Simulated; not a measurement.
Reactions of CH6O2SSi (`CO[SiH](O)S`).

Computed with an electronic-structure code on PBE0-D4/def2-TZVP structures; ΔE is electronic, products minus reactants. CCSD(T)/CBS adds triple-zeta CCSD(T) − MP2 to the extrapolated MP2 energy (def2 sets, frozen cores). This one scheme is used for every species. DFT in def2-TZVPP. One conformer a species, not always the lowest.

```json
{"reaction": "`CO[SiH](O)S` + NH₃ → `CO[SiH](N)O` + H₂S", "CCSD(T)/CBS(def2) (eV)": "?"}
{"reaction": "`CO[SiH](O)S` + `N[SiH](O)Cl` → `CO[SiH](N)Cl` + `O[SiH](O)S`", "CCSD(T)/CBS(def2) (eV)": "0.03"}
{"reaction": "`CO[SiH](O)S` + HCl → `CO[SiH](S)Cl` + H₂O", "CCSD(T)/CBS(def2) (eV)": "0.04"}
{"reaction": "`CO[SiH](O)S` + H₂ → `CO[SiH2]S` + H₂O", "CCSD(T)/CBS(def2) (eV)": "0.98"}
{"reaction": "`CO[SiH](O)S` + SiH₄ → `CO[SiH]([SiH3])S` + H₂O", "CCSD(T)/CBS(def2) (eV)": "1.11"}
{"reaction": "`CO[SiH](O)S` + CH₄ → `CO[SiH](C)S` + H₂O", "CCSD(T)/CBS(def2) (eV)": "1.08"}
{"reaction": "`CO[SiH](O)S` + H₂ → `O[SiH2]S` + CH₃OH", "CCSD(T)/CBS(def2) (eV)": "?"}
{"reaction": "`CO[SiH](O)S` → `O[SiH2]S` + `C=O`", "CCSD(T)/CBS(def2) (eV)": "2.26"}
```

Task: Fill in the missing values. (Best estimate.)

Result: Computed: `CO[SiH](O)S` + NH₃ → `CO[SiH](N)O` + H₂S: -0.03 eV; `CO[SiH](O)S` + H₂ → `O[SiH2]S` + CH₃OH: +0.96 eV.

Largest T1 diagnostic: 0.015, for `C=O`.

Wall times of runs on species here: PBE0-D4/def2-TZVP vibrational analysis (17 runs), 0.15 s to 10 min each. They ran on 2 to 4 threads of various AMD EPYC and Arm Neoverse processors (where recorded), plus one NVIDIA H100 GPU for 2 of the runs. Some shared hosts and GPUs; development build.
